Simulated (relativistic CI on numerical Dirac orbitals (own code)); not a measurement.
# Energy levels of Fr³²⁺

Calculated at this level of theory: Dirac-Coulomb-Breit CI, KLI orbitals optimised for each configuration, model QED (radiative potential, 1s self-energy scaled to tabulated hydrogen-like ionisation energies), unscaled Slater integrals (own radial code, finite nucleus).

Configuration list (outside the closed core [Ar] 3d10 4d10): 4s2 4p6 4f9, 4s2 4p6 4f8 5s, 4s2 4p6 4f7 5s2, 4s2 4p5 4f10, 4s 4p6 4f10, 4s2 4p6 4f8 6s, 4p6 4f11. Levels of other configurations are missing.

```csv
No.,Configuration,Term,J,E (eV),%,Landé g,jj configuration (%)
41,4s2 4p6 4f9,6P°,5/2,20.6509,32,1.150,4f5/2^4 4f7/2^5 (62)
42,4s2 4p6 4f9,4P°,1/2,20.6647,64,1.580,4f5/2^4 4f7/2^5 (80)
43,4s2 4p6 4f9,6P°,7/2,20.7160,41,1.406,4f5/2^4 4f7/2^5 (68)
44,4s2 4p6 4f9,4G°,9/2,20.9092,27,1.028,4f5/2^5 4f7/2^4 (49)
45,4s2 4p6 4f9,4I°,13/2,21.3867,28,1.008,4f5/2^5 4f7/2^4 (54)
46,4s2 4p6 4f9,4K°,15/2,21.5705,41,1.070,4f5/2^4 4f7/2^5 (74)
47,4s2 4p6 4f9,2G°,7/2,21.8472,32,0.946,4f5/2^5 4f7/2^4 (45)
48,4s2 4p6 4f9,4I°,13/2,21.9985,41,1.025,4f5/2^4 4f7/2^5 (78)
49,4s2 4p6 4f9,2O°,21/2,22.2568,38,1.034,4f5/2^4 4f7/2^5 (89)
50,4s2 4p6 4f9,4I°,9/2,22.4277,30,0.973,4f5/2^4 4f7/2^5 (46)
51,4s2 4p6 4f9,2M°,19/2,22.4709,44,1.043,4f5/2^4 4f7/2^5 (96)
52,4s2 4p6 4f9,2I°,11/2,22.9011,30,1.058,4f5/2^4 4f7/2^5 (45)
53,4s2 4p6 4f9,6P°,3/2,22.9118,41,1.442,4f5/2^4 4f7/2^5 (89)
54,4s2 4p6 4f9,4L°,15/2,23.4516,37,1.044,4f5/2^4 4f7/2^5 (72)
55,4s2 4p6 4f9,4F°,7/2,23.4894,43,1.013,4f5/2^4 4f7/2^5 (77)
56,4s2 4p6 4f9,4K°,11/2,23.7067,36,0.952,4f5/2^4 4f7/2^5 (76)
57,4s2 4p6 4f9,4G°,5/2,23.7094,49,0.845,4f5/2^4 4f7/2^5 (82)
58,4s2 4p6 4f9,4F°,9/2,23.7554,38,1.109,4f5/2^4 4f7/2^5 (70)
59,4s2 4p6 4f9,4G°,9/2,24.1239,47,1.037,4f5/2^4 4f7/2^5 (60)
60,4s2 4p6 4f9,4G°,7/2,24.1484,28,1.151,4f5/2^5 4f7/2^4 (46)
61,4s2 4p6 4f9,4P°,5/2,24.5547,29,1.170,4f5/2^5 4f7/2^4 (47)
62,4s2 4p6 4f9,2L°,17/2,24.7602,54,1.030,4f5/2^4 4f7/2^5 (81)
63,4s2 4p6 4f9,4K°,15/2,24.9039,37,1.041,4f5/2^5 4f7/2^4 (39)
64,4s2 4p6 4f9,4G°,11/2,24.9462,33,1.095,4f5/2^4 4f7/2^5 (54)
65,4s2 4p6 4f9,2O°,23/2,25.0954,100,1.039,4f5/2^4 4f7/2^5 (100)
66,4s2 4p6 4f9,4P°,3/2,25.4008,37,1.369,4f5/2^5 4f7/2^4 (81)
67,4s2 4p6 4f9,4F°,5/2,25.4213,30,1.071,4f5/2^5 4f7/2^4 (50)
68,4s2 4p6 4f9,2H°,11/2,25.9646,38,1.053,4f5/2^4 4f7/2^5 (51)
69,4s2 4p6 4f9,4I°,15/2,26.0128,23,1.037,4f5/2^4 4f7/2^5 (66)
70,4s2 4p6 4f9,4G°,9/2,26.1119,54,1.153,4f5/2^3 4f7/2^6 (68)
71,4s2 4p6 4f9,4H°,13/2,26.1810,51,1.125,4f5/2^4 4f7/2^5 (66)
72,4s2 4p6 4f9,4I°,11/2,26.2511,35,1.006,4f5/2^4 4f7/2^5 (80)
73,4s2 4p6 4f9,2P°,3/2,26.5617,30,1.154,4f5/2^5 4f7/2^4 (44)
74,4s2 4p6 4f9,4G°,7/2,26.6539,34,1.161,4f5/2^3 4f7/2^6 (58)
75,4s2 4p6 4f9,4H°,9/2,26.8524,33,1.011,4f5/2^4 4f7/2^5 (74)
76,4s2 4p6 4f9,4D°,1/2,26.9923,34,0.609,4f5/2^3 4f7/2^6 (61)
77,4s2 4p6 4f9,2F°,5/2,27.2027,41,0.948,4f5/2^4 4f7/2^5 (63)
78,4s2 4p6 4f9,4K°,17/2,27.8249,63,1.120,4f5/2^4 4f7/2^5 (58)
79,4s2 4p6 4f9,2G°,7/2,27.8399,29,0.920,4f5/2^4 4f7/2^5 (45)
80,4s2 4p6 4f9,2K°,13/2,27.8701,44,0.983,4f5/2^4 4f7/2^5 (62)
81,4s2 4p6 4f9,2F°,7/2,27.8738,49,1.057,4f5/2^4 4f7/2^5 (74)
82,4s2 4p6 4f9,2P°,3/2,28.1996,39,0.994,4f5/2^4 4f7/2^5 (81)
83,4s2 4p6 4f9,4F°,5/2,28.3844,28,1.234,4f5/2^3 4f7/2^6 (59)
84,4s2 4p6 4f9,4H°,9/2,28.4556,43,1.004,4f5/2^4 4f7/2^5 (47)
85,4s2 4p6 4f9,2K°,13/2,28.6156,29,1.040,4f5/2^4 4f7/2^5 (45)
```

Energies count from the lowest computed level; ° marks odd parity. Filled j subshells are mostly left out of the jj labels.

The mean weight of the leading LS term, summed over parents, in these 45 levels is 40 %, and that of the leading jj configuration (from the same eigenvectors) 65 %, so jj coupling describes them better and the LS labels are nominal.

At this charge energies of transitions that change n are usually good to better than 1 %, and those within a shell (Δn = 0) to a few per cent. Terms inside the open d or f shell come out 10 to 20 % too wide with unscaled integrals.

LS names give the leading component of a level, which can be under half, so a name can repeat, a term be missing and a line seem to break the LS rules.

Timing: the calculation behind this needed 1.3 s of wall time on one thread (processor not recorded).
